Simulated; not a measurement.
`[OH][Ga]([F])[CH2][SiH3]` + H–F → `[OH][Ga]([F])[F]` + `C[SiH3]`  (ligand exchange at a Ga–C bond)

Calculated with an electronic-structure code (gas phase, PBE0-D4/def2-TZVP geometries, no zero-point term in ΔE). CCSD(T)/CBS is the MP2 limit (def2-TZVPP, def2-QZVPP) plus CCSD(T) − MP2 in def2-TZVPP, frozen cores. This one scheme is used for every species. Functionals use def2-TZVPP. B3LYP here is the variant with VWN-RPA as its local correlation; programs differ in this. For Ga outer-core shells are correlated without core-valence functions, which leaves a few kJ/mol of doubt a bond. Scalar relativity is left out up to krypton. Each species was taken in one conformer, which may not be the lowest.

| level | ΔE (kcal/mol) |
| --- | --- |
| B3LYP-D4 | -16.3 |
| B2PLYP | -18.0 |
| B3LYP | -18.6 |
| MP2/def2-TZVPP | -15.3 |
| HF/def2-QZVPP | -23.0 |
| SCS-MP2/def2-QZVPP | -16.1 |
| HF/CBS(def2) | -23.1 |
| CCSD/CBS(def2) | -13.7 |

Question: What does CCSD(T)/CBS give? (Estimate.)

Answer: Computed: -13.0 kcal/mol. The listed levels differ from it by -3.3, -5.0, -5.6, -2.3, -10.0, -3.1, -10.1, -0.7 kcal/mol.

Largest T1 diagnostic among the species: 0.015.

The D4 term adds +2.4 kcal/mol with B3LYP and +1.4 kcal/mol with PBE0; it sums over pairs of atoms, weighted by their polarisabilities, and B3LYP, whose exchange is more repulsive, gets the larger term. In def2-TZVPP, CCSD(T) changes the Hartree–Fock value by +6.7 kcal/mol (the triples alone add +0.7 kcal/mol) and MP2 changes it by +7.2 kcal/mol.

CCSD(T)/CBS has its own doubt, a few kJ/mol and more with outer-core shells, so smaller differences from it don't rank the levels.

Wall-clock times of runs on species here (2 to 11 atoms): CCSD(T)/def2-QZVPP single point, 0.75 s on 2 threads; B3LYP-D4/def2-TZVPP single point (4 runs), 0.25 to 6.5 s each on 2 to 4 threads; CCSD(T)/def2-TZVPP single point (4 runs), 0.25 s to 5.1 min each on 2 to 4 threads; PBE0-D4/def2-TZVP vibrational analysis (3 runs), 1.2 to 33 s each on 2 to 4 threads. They ran on Arm Neoverse V1 or Arm Neoverse V2 (where recorded). Some hosts were shared, and the program was a development build.
